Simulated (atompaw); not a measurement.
## tungsten: PAW (atompaw) pseudisation with PBEsol, scalar-relativistic reference atom.

atompaw 4.2.0.5 was run on this input:

```
W 74
GGA-PBESOL scalarrelativistic loggrid 2001 logderivrange -8 5 326
6 6 5 4 0 0
6 0 1
6 1 0
5 2 4
0 0 0
c
c
c
c
v
v
c
c
c
v
v
c
c
v
c
2
1.95 1.60 1.90 1.60
n
n
y
2.65
n
custom polynom2 7 10 vanderbiltortho sinc
3 1 vpsmatchnc
1.30
1.95
1.65
1.95
1.95
1.70
PWSCFOUT
UPFDX 0.0125d0 UPFXMIN -7.d0 UPFZMESH 74.d0
END
```

Command:

```bash
atompaw < W.input > W.log
```

The program printed (summary file):

```
[... start of the log left out ...]
   Valence                  :     -749.25603492621781

 PAW parameters:
       lmax =            2
         rc =    1.9544762204653581
        irc =         1458
   rc_shape =    1.6029932585093722
    rc_vloc =    1.9017558486705817
    rc_core =    1.6029932585093722
   Vloc: VPS match (norm-conservation) with l= 3;e=   1.0000E+00
   Projector type: improved polynomial pseudization + Vanderbilt ortho.
   Sinc^2 compensation charge shape zeroed at   1.6030E+00

 Number of basis functions     6
 No.   n  nodes  l      Energy         Cp coeff         Occ
  1    5    4    0   -0.6366207E+01 -0.1861428E+01  0.2000000E+01
  2    6    5    0   -0.8985284E+00 -0.1392587E+02  0.1000000E+01
  3    5    3    1   -0.3730231E+01  0.7197387E+01  0.6000000E+01
  4    6    4    1   -0.4982649E+00  0.9250456E+02  0.0000000E+00
  5    5    2    2   -0.8654453E+00 -0.1168130E+02  0.4000000E+01
  6  999    3    2    0.2650000E+01  0.7771082E+00  0.0000000E+00

 Eigenvalues of overlap operator (in the basis of projectors):
    1       -3.08885500E+00
    2        8.53860860E-02
    3        1.02724676E+01
    4        2.28823997E+01
    5        2.93770622E+02
    6        7.61983321E+02

The overlap operator has at least one negative eigenvalue!
It might be not positive definite...
Program is stopping.
This probably means that your projectors are too similar
or that your PAW basis is incomplete.
Advice: try to change your input parameters (f.i. : reference energies).
```

The run stopped because the overlap operator built from these waves and projectors is not positive definite.

The run took about 26 s on one core of a shared server CPU.
